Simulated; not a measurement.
Reactions of C2H6N2OSi (`N#CC(N)O[SiH3]`).

Calculated with an electronic-structure code (gas phase, PBE0-D4/def2-TZVP geometries, no zero-point term in ΔE). CBS: MP2 limit from def2 TZ/QZ plus the TZ coupled-cluster correction, frozen cores. This one scheme is used for every species, atoms too. No spin–orbit coupling; open shells (•) take unrestricted orbitals. Spin–orbit coupling would lower the free atoms: a little for C, O, Si. Bonds to Se are less sure, by a few kJ/mol each and by 10 to 20 or more in all where they break to atoms, as the def2 sets lack core-valence functions. Scalar relativity is left out up to krypton. Each species was taken in one conformer, which may not be the lowest.

Task: Order these by ΔE at CCSD(T)/CBS, lowest first. (Estimate.)
A. `N#CC(N)O[SiH3]` + `C[SeH]` → `C[Se]C#N` + `NCO[SiH3]`
B. `N#CC(N)O[SiH3]` + propene → `C=CCC#N` + `NCO[SiH3]`
C. `N#CC(N)O[SiH3]` → 2 C• + 6 H• + 2 N• + O• + Si•
D. `N#CC(N)O[SiH3]` + H₂ → `NCO[SiH3]` + `C#N`
E. `N#CC(N)O[SiH3]` + H₂O → `NC(O)O[SiH3]` + `C#N`
F. `N#CC(N)O[SiH3]` + `BC` → `CBC(N)C#N` + silanol

Result: F (-20.8 kcal/mol), D (-13.1 kcal/mol), B (-5.8 kcal/mol), A (-2.9 kcal/mol), E (+0.2 kcal/mol), C (+1107.7 kcal/mol).

Largest T1 diagnostic: 0.014, for `C#N`.

Wall times of runs on species here (2 to 13 atoms): PBE0-D4/def2-TZVP relaxation (13 runs), 0.15 to 71 s each; PBE0-D4/def2-TZVP vibrational analysis (10 runs), 0.15 s to 3 min each. They ran on 2 to 4 threads of Arm Neoverse V1 or Arm Neoverse V2 (where recorded). Some hosts were shared, and the program was a development build.
